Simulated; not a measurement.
All-electron atom: Md45+ in [Kr] 4d10 4f10.

All-electron calculation, Dirac Kohn-Sham, exchange-only PBE, spin-unpolarised, spherical densities, finite nucleus; open shells fill j = l - 1/2 first; Fermi nuclear charge, rms radius 5.89 fm (estimated from 0.836 A^(1/3) + 0.57 fm). Program: a radial shooting solver on a logarithmic mesh with Libxc functionals.

Energy parts (eV):
total: -941607.83
kinetic: 1228677.05
electron-nucleus: -2390987.09
Hartree: 234092.28
exchange: -13390.07

Orbitals (lengths in bohr, moments of r in powers of bohr; r(max) is where P^2 peaks):
orbital	occ.	eigenvalue (eV)	<r>	r(max)
1s1/2	2	-147630.3	0.01181	0.006778
2s1/2	2	-30083.67	0.04864	0.04183
2p1/2	2	-29215.59	0.03875	0.02890
2p3/2	4	-23051.26	0.05028	0.03908
3s1/2	2	-9135.677	0.1270	0.1186
3p1/2	2	-8730.145	0.1184	0.1090
3p3/2	4	-7264.698	0.1387	0.1288
3d3/2	4	-6630.299	0.1189	0.09825
3d5/2	6	-6349.989	0.1247	0.1033
4s1/2	2	-3658.444	0.2680	0.2598
4p1/2	2	-3468.885	0.2638	0.2543
4p3/2	4	-3041.100	0.2987	0.2896
4d3/2	4	-2744.272	0.2889	0.2745
4d5/2	6	-2665.558	0.2983	0.2839
4f5/2	6	-2285.789	0.2740	0.2321
4f7/2	4	-2262.313	0.2782	0.2359

The highest occupied level is 4f7/2 at -2262.3 eV. The electron density at the nucleus is 1.324e+07 e/bohr^3. For comparison, the ionisation energy in NIST's Atomic Spectra Database is 2200 eV (theoretical). In exact Kohn-Sham theory the highest level is minus the ionisation energy, but local and semilocal functionals leave it too shallow, through self-interaction and a potential that decays too fast; potentials with the right tail come closer. The density falls to 0.001 e/bohr^3 at r = 0.90 bohr.

Beside tabulated values, note that spin-unpolarised runs miss the spin-polarisation part of the exchange energy of open shells.

Run time: the run behind this took 0.15 s (wall time) on one thread (processor not recorded).
